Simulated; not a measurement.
Pa XXXV, 57 electrons, occupied as [Kr] 4d10 4f11. All-electron calculation, scalar-relativistic Kohn-Sham, PBE, spin-polarised, spherical densities, finite nucleus; open shells are filled with parallel spins first (spin-orbit coupling, left out, can overturn this in heavy ions); Fermi nuclear charge, rms radius 5.6995 fm. Program: a radial shooting solver on a logarithmic mesh with Libxc functionals.

Unscreened Slater integrals over Kohn-Sham orbitals (eV). They are taken over the spin-up orbitals.

\begin{tabular}{lr}
integral & value \\ \hline
F0(4f,4f) & 73.790 \\
F2(4f,4f) & 38.810 \\
F4(4f,4f) & 25.252 \\
F6(4f,4f) & 18.450 \\
F0(4f,4d) & 71.304 \\
F2(4f,4d) & 35.645 \\
F4(4f,4d) & 23.167 \\
G1(4f,4d) & 38.005 \\
G3(4f,4d) & 25.722 \\
G5(4f,4d) & 18.749 \\
F0(4f,4p) & 72.085 \\
F2(4f,4p) & 36.562 \\
G2(4f,4p) & 30.059 \\
G4(4f,4p) & 21.743 \\
F0(4d,4d) & 70.103 \\
F2(4d,4d) & 35.814 \\
F4(4d,4d) & 24.275 \\
F0(4d,4p) & 70.755 \\
F2(4d,4p) & 36.374 \\
G1(4d,4p) & 45.657 \\
G3(4d,4p) & 29.041 \\
F0(4p,4p) & 71.581 \\
F2(4p,4p) & 37.376 \\
\end{tabular}

Derived for the open shells (J is the average intra-shell exchange parameter used in DFT+U). 4f: F4/F2 = 0.651, F6/F2 = 0.475, J = (286 F2 + 195 F4 + 250 F6)/6435 = 3.207 eV.

Time and hardware: the run behind this needed 0.22 s on one thread (processor not recorded).
